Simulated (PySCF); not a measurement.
Two-component Hartree-Fock for Fr(82+) (francium, charge +82)

Start: [He] 2s2 2p1; 2p1/2 filled at m_j = +1/2. Calculated with PySCF 2.14 in an even-tempered Gaussian basis (16 s from 78 bohr⁻², ratio 2.4; 13 p from 100 bohr⁻², ratio 2.4; 5 d from 320 bohr⁻², ratio 2.6; 4 f from 480 bohr⁻², ratio 2.6): generalised Hartree-Fock with the X2C-1e Hamiltonian and a Gaussian nucleus; one run each with spin-orbit coupling (SO) switched off, then screened by Boettger's factors.

```
spinor shell  electrons  ε, spin-free (eV)  ε, screened SO (eV)  weight of nominal j (screened SO)  rms radius, screened SO (bohr)
       1s1/2          2          -112400.7            -112329.0                              1.000                          0.0165
       2s1/2          2           -27917.3             -27895.0                              1.000                          0.0648
       2p1/2          1           -25325.7             -27626.8                              1.000                          0.0541
```

```csv
quantity,spin-free,screened SO
E (hartree),-11487.89281,-11572.44811
M_J,1/2,1/2
⟨J²⟩,0.750,0.750
⟨L²⟩,2.000,2.000
⟨S²⟩,0.750,0.750
```

Each row is a mean over spinors that exchange with the open shell spreads, by up to 25.354 eV (2s1/2).

Breit and QED terms are absent; they matter most for the inner s and p1/2 levels.

Densities and radii are taken from the X2C orbitals without a picture-change correction, which distorts them close to the nucleus.

Without spin-orbit coupling the j labels of p, d and f shells carry no meaning; the spin-free column gives the mean over the occupied spinors of each nl shell.
